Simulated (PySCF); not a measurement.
Calculation: PBE-D3(BJ)/def2-TZVP // PBE0-D3(BJ)/def2-SVP (PySCF). All species are isolated molecules in the gas phase. One relaxed conformer stands for a flexible species; it need not be the lowest. Excitations are Tamm–Dancoff values on a coarser integration grid. The basis has no diffuse functions, so Rydberg states are missing or too high.

Reference species (SMILES): `C[N]([In]([N](C)C)[SH])C` (neutral, multiplicity 1).

```
Property                                       Result
-------------------------------------------  --------
LUMO                                         -1.92 eV
brightest of the four lowest singlets (TDA)   3.96 eV
S1 excitation (TDA)                           2.80 eV
```

Changed species: `[SH][In]([SH])[N](C)C` (2 of 3 N(CH3)2 replaced by SH; the reference has 1 of 3 N(CH3)2 replaced by SH).

### Question
What does the change do to the LUMO, brightest of the four lowest singlets (TDA) and S1 excitation (TDA)?

### Answer
the LUMO decreases by 0.38 eV, to -2.30 eV; the brightest of the four lowest singlets (TDA) rises by 0.20 eV, to 4.16 eV; the S1 excitation (TDA) rises by 0.04 eV, to 2.84 eV.
